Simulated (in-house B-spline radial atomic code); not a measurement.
Radial electron density of the dubnium ion Db⁺, [Rn] 5f14 6d2 7s2. Level of theory: scalar-relativistic (X2C) Hartree-Fock, spin-polarised, averaged over the determinants with the given up and down occupations, Fermi nucleus of rms radius 5.95995 fm; calculated with an all-electron radial atomic-structure program (B-spline basis).

One-electron X2C: radii and densities carry no picture-change correction, so inner-shell <1/r> comes out high (for 1s by about 2 % at Z = 33, 5 % at 54, 10 % at 75, 30 % at 118) and <r> low.

Columns: r (bohr), 4πr²n(r) (electrons per bohr), bar.

```
 0.00019    15.35 ###
 0.00024    19.99 ####
0.000304    25.77 #####
0.000383    32.67 #######
0.000484    41.14 ########
0.000611     51.3 ##########
0.000771    63.33 #############
0.000973    77.36 ################
 0.00123    93.44 ###################
 0.00155    110.9 #######################
 0.00196    129.5 ##########################
 0.00247    147.5 ##############################
 0.00312    163.4 #################################
 0.00394    174.8 ####################################
 0.00497    179.2 #####################################
 0.00627    175.2 ####################################
 0.00792    163.3 #################################
 0.00999    147.9 ##############################
  0.0126    137.2 ############################
  0.0159    140.6 #############################
  0.0201    162.6 #################################
  0.0254    194.9 ########################################
   0.032    215.4 ############################################
  0.0404    206.6 ##########################################
   0.051    178.3 ####################################
  0.0644    169.1 ###################################
  0.0813    195.5 ########################################
   0.103    211.5 ###########################################
    0.13    175.7 ####################################
   0.164    139.6 #############################
   0.207    153.5 ###############################
   0.261    155.7 ################################
   0.329    104.1 #####################
   0.415    63.55 #############
   0.524    61.36 #############
   0.662    55.63 ###########
   0.836    38.31 ########
    1.05    24.39 #####
    1.33    14.35 ###
    1.68    7.275 #
    2.12    3.476 #
    2.68    1.864 
    3.38   0.9855 
    4.27   0.3828 
    5.39  0.09222 
     6.8  0.01204 
    8.59 0.0007142 
    10.8 1.74e-05
```

On this grid the curve has 4 maxima, near 0.00497, 0.032, 0.103, 0.261 bohr.

The 7s down radial function P(r) = rR(r), positive near the nucleus:

```
r (bohr)          P
 0.00019    0.02221
0.000304    0.02873
0.000484    0.03616
0.000771    0.04455
 0.00123     0.0534
 0.00196    0.06123
 0.00312    0.06505
 0.00497    0.05961
 0.00792    0.03766
  0.0126  -0.005251
  0.0201     -0.058
   0.032   -0.07441
   0.051    0.00145
  0.0813     0.1028
    0.13   0.004042
   0.207    -0.1423
   0.329     0.1056
   0.524     0.1095
   0.836    -0.2954
    1.33  -0.009845
    2.12     0.5702
    3.38     0.5777
    5.39     0.2086
    8.59     0.0207
```

A run of the calculation behind this took 0.77 s of wall time on one thread (processor not recorded).
